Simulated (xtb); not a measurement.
C6H13N2 (SMILES CC(=[N])NC(C)(C)C), doublet, geometry from GFN2-xTB; GFN1-xTB in xtb.

The xtb input:
```
$ xtb mol.xyz --gfn 1 --uhf 1 --json

# file mol.xyz
21

C      2.74228400    -0.34274809     0.39469319
C      1.42094288     0.23889713    -0.09145925
N      1.38617330     1.37608805    -0.59202914
N      0.36891448    -0.63959916     0.04165375
C     -1.01527773    -0.18061702     0.00783513
C     -1.18264190     0.73816007    -1.19637824
C     -1.35058931     0.57847436     1.29951791
C     -1.90455810    -1.41992406    -0.12405630
H      2.69489381    -0.49942027     1.47126729
H      3.55140223     0.34454793     0.16733843
H      2.91918510    -1.29278391    -0.10538519
H      0.53398216    -1.42442836     0.65574547
H     -2.11792224     1.28705894    -1.15101109
H     -0.33568887     1.44948106    -1.17643746
H     -1.12621123     0.17753153    -2.12563161
H     -2.39013501     0.89463855     1.29794974
H     -0.71721908     1.45918993     1.37953714
H     -1.18269689    -0.05333864     2.17055945
H     -1.61676228    -1.99714300    -0.99938795
H     -2.94349323    -1.12052661    -0.22936580
H     -1.81590816    -2.05368365     0.75653466
```

Output, abridged:

```
   ID    Z sym.   atoms
    1    6 C      1, 2, 5-8
    2    7 N      3, 4
    3    1 H      9-21

           -------------------------------------------------
          |                Calculation Setup                |
           -------------------------------------------------

           -------------------------------------------------
          |                 G F N 1 - x T B                 |
           -------------------------------------------------

          ...................................................
          :                      SETUP                      :
          :.................................................:
          :  # basis functions                  58          :
          :  # atomic orbitals                  58          :
          :  # shells                           42          :
          :  # electrons                        47          :
          :  # halogen bonds                     0          :
          :  max. iterations                   250          :
          :  Hamiltonian                  GFN1-xTB          :
          :  restarted?                      false          :
          :  GBSA solvation                  false          :
          :  PC potential                    false          :
          :  electronic temp.          300.0000000     K    :
          :  accuracy                    1.0000000          :
          :  -> integral cutoff          0.2500000E+02      :
          :  -> integral neglect         0.1000000E-07      :
          :  -> SCF convergence          0.1000000E-05 Eh   :
          :  -> wf. convergence          0.2000000E-04 e    :
          :  Broyden damping             0.4000000          :
          :  net charge                          0          :
          :  unpaired electrons                  1          :
          ...................................................

 iter      E             dE          RMSdq      gap      omega  full diag
   1    -26.3235189 -0.263235E+02  0.777E+00    4.21       0.0  T
   2    -26.3608944 -0.373755E-01  0.475E+00    3.66       1.0  T
   3    -26.3513699  0.952448E-02  0.947E-01    4.21       1.0  T
   4    -26.3646948 -0.133249E-01  0.193E-01    3.80       1.0  T
   5    -26.3648854 -0.190655E-03  0.612E-02    3.83       1.0  T
   6    -26.3649148 -0.294063E-04  0.493E-03    3.82       4.4  T
   7    -26.3649150 -0.141431E-06  0.150E-03    3.82      14.6  T
   8    -26.3649150 -0.227607E-07  0.516E-04    3.82      42.3  T
   9    -26.3649150 -0.190415E-08  0.797E-05    3.82     273.7  T
  10    -26.3649150 -0.215259E-10  0.411E-05    3.82     530.7  T

   *** convergence criteria satisfied after 10 iterations ***

         :::::::::::::::::::::::::::::::::::::::::::::::::::::
         ::                     SUMMARY                     ::
         :::::::::::::::::::::::::::::::::::::::::::::::::::::
         :: total energy             -26.027884181818 Eh    ::
         :: gradient norm              0.012811429838 Eh/a0 ::
         :: HOMO-LUMO gap              3.818035910895 eV    ::
         ::.................................................::
         :: SCC energy               -26.364914992360 Eh    ::
         :: -> electrostatic           0.035700958673 Eh    ::
         :: repulsion energy           0.346396809387 Eh    ::
         :: dispersion energy         -0.009365998845 Eh    ::
         :: halogen bond corr.         0.000000000000 Eh    ::
         :: add. restraining           0.000000000000 Eh    ::
         :: total charge               0.000000000000 e     ::
         :::::::::::::::::::::::::::::::::::::::::::::::::::::

           -------------------------------------------------
          |                Property Printout                |
           -------------------------------------------------

    * Orbital Energies and Occupations

         #    Occupation            Energy/Eh            Energy/eV
      -------------------------------------------------------------
         1        2.0000           -0.7826855             -21.2980
       ...           ...                  ...                  ...
        12        2.0000           -0.5422596             -14.7556
        13        2.0000           -0.5359475             -14.5839
        14        2.0000           -0.5265807             -14.3290
        15        2.0000           -0.5196316             -14.1399
        16        2.0000           -0.5087769             -13.8445
        17        2.0000           -0.5007764             -13.6268
        18        2.0000           -0.4931474             -13.4192
        19        2.0000           -0.4898739             -13.3301
        20        2.0000           -0.4763357             -12.9618
        21        2.0000           -0.4690137             -12.7625
        22        2.0000           -0.4568800             -12.4323
        23        2.0000           -0.4002851             -10.8923
        24        1.0000           -0.3566087              -9.7038 (HOMO)
        25                         -0.2162984              -5.8858 (LUMO)
        26                         -0.1381301              -3.7587
        27                         -0.1315773              -3.5804
        28                         -0.1248437              -3.3972
        29                         -0.1172061              -3.1893
        30                         -0.0973035              -2.6478
        31                         -0.0784776              -2.1355
        32                         -0.0744932              -2.0271
        33                         -0.0695253              -1.8919
        34                         -0.0581662              -1.5828
        35                         -0.0556995              -1.5157
       ...                                ...                  ...
        58                          0.7314468              19.9037
      -------------------------------------------------------------
                  HL-Gap            0.1403102 Eh            3.8180 eV
             Fermi-level           -0.3324502 Eh           -9.0464 eV

  Mulliken/CM5 charges         n(s)   n(p)   n(d)
     1C    -0.09475 -0.23001   1.018  3.077  0.000
     2C     0.31945  0.46461   1.003  2.677  0.000
     3N    -0.40712 -0.54743   1.693  3.714  0.000
     4N    -0.37223 -0.72688   1.438  3.934  0.000
     5C     0.16896  0.19178   1.059  2.772  0.000
     6C    -0.10752 -0.24581   1.024  3.083  0.000
     7C    -0.11108 -0.25415   1.018  3.093  0.000
     8C    -0.10550 -0.24896   1.017  3.089  0.000
     9H     0.03970  0.09484   0.960  0.000  0.000
    10H     0.05415  0.11094   0.946  0.000  0.000
    11H     0.04268  0.09854   0.957  0.000  0.000
    12H     0.21076  0.40751   0.789  0.000  0.000
    13H     0.02988  0.08394   0.970  0.000  0.000
    14H     0.08317  0.16466   0.917  0.000  0.000
    15H     0.03644  0.09254   0.964  0.000  0.000
    16H     0.03335  0.08693   0.967  0.000  0.000
    17H     0.04695  0.10448   0.953  0.000  0.000
    18H     0.02819  0.08331   0.972  0.000  0.000
    19H     0.03830  0.09413   0.962  0.000  0.000
    20H     0.03580  0.08952   0.964  0.000  0.000
    21H     0.03042  0.08550   0.970  0.000  0.000

Wiberg/Mayer (AO) data.
largest (>0.10) Wiberg bond orders for each atom

 ---------------------------------------------------------------------------
     #   Z sym  total        # sym  WBO       # sym  WBO       # sym  WBO
 ---------------------------------------------------------------------------
     1   6 C    3.988 --    10 H    0.985    11 H    0.977     9 H    0.976
                             2 C    0.943
     2   6 C    3.948 --     3 N    1.864     4 N    1.100     1 C    0.943
     3   7 N    2.368 --     2 C    1.864     4 N    0.178    14 H    0.101
     4   7 N    3.212 --     2 C    1.100     5 C    0.934    12 H    0.926
                             3 N    0.178
     5   6 C    3.947 --     6 C    1.004     8 C    0.992     7 C    0.990
                             4 N    0.934
     6   6 C    3.990 --     5 C    1.004    13 H    0.985    15 H    0.984
                            14 H    0.900
     7   6 C    3.996 --     5 C    0.990    16 H    0.986    18 H    0.986
                            17 H    0.984
     8   6 C    3.996 --     5 C    0.992    20 H    0.986    21 H    0.985
                            19 H    0.985
     9   1 H    1.004 --     1 C    0.976
    10   1 H    1.006 --     1 C    0.985
    11   1 H    1.003 --     1 C    0.977
    12   1 H    0.963 --     4 N    0.926
    13   1 H    1.003 --     6 C    0.985
    14   1 H    1.015 --     6 C    0.900     3 N    0.101
    15   1 H    1.003 --     6 C    0.984
    16   1 H    1.004 --     7 C    0.986
    17   1 H    1.004 --     7 C    0.984
    18   1 H    1.005 --     7 C    0.986
    19   1 H    1.006 --     8 C    0.985
    20   1 H    1.004 --     8 C    0.986
    21   1 H    1.003 --     8 C    0.985
 ---------------------------------------------------------------------------

Topologies differ in total number of bonds
Writing topology from bond orders to xtbtopo.mol

 dipole moment from electron density (au)
     X       Y       Z
  -0.3534  -1.5145   0.9556  total (Debye):    4.640

           -------------------------------------------------
          | TOTAL ENERGY              -26.027884181818 Eh   |
          | GRADIENT NORM               0.012811429838 Eh/α |
          | HOMO-LUMO GAP               3.818035910895 eV   |
           -------------------------------------------------

normal termination of xtb
```
